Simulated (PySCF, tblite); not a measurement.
Species: C7H12BN.
Atom-mapped SMILES: `[CH3:1][CH:2]1[CH2:3][CH2:4][B:5]([C:6]#[N:7])[CH2:8][CH2:9]1` (hydrogens: H10, H11, H12 on C1; H13 on C2; H14, H15 on C3; H16, H17 on C4; H18, H19 on C8; H20, H21 on C9)

Jobs on this species (21 atoms, 66 electrons) with PySCF (density fitting) and tblite. Hardware of each: one thread of an AMD EPYC 7R43, on a shared host. Times come from a shared host and carry two figures at best.

```json
{"level and settings": "GFN2-xTB", "work": "Hessian by finite differences", "basis functions": "–", "SCF cycles": "–", "wall time": "–"}
{"level and settings": "GFN2-xTB", "work": "L-BFGS relaxation", "basis functions": "–", "SCF cycles": "–", "wall time": "–"}
{"level and settings": "PBE0/pcSseg-1", "work": "shieldings, ring-centre shieldings, charges and field gradients, density and orbital grids written", "basis functions": "213", "SCF cycles": "14", "wall time": "70 s"}
```

Fill in the missing figures.
